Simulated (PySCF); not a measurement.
**Correlation energy of Pb²⁺ (lead, charge +2)**

[Xe] 4f14 5d10 6s1 6d1, high-spin 3D determinant (an excited configuration). Calculation: PySCF 2.14, in aug-cc-pVTZ-PP with ECP60MDF; a scalar-relativistic core potential. Frozen: 5s2 5p6 5d10; 2 electrons correlated.

With two correlated electrons CCSD is exact within the correlated space (frozen core and kept virtual orbitals).

```tsv
level	correlation energy (mhartree)
CCSD	-6.90
```

Diagnostics: T1 = 0.0055, D1 = 0.0108, largest double amplitude 0.054.

Q: Is a single reference adequate?

A: Yes, within this model without spin-orbit coupling: T1 lies below 0.03 and no double amplitude reaches 0.07.
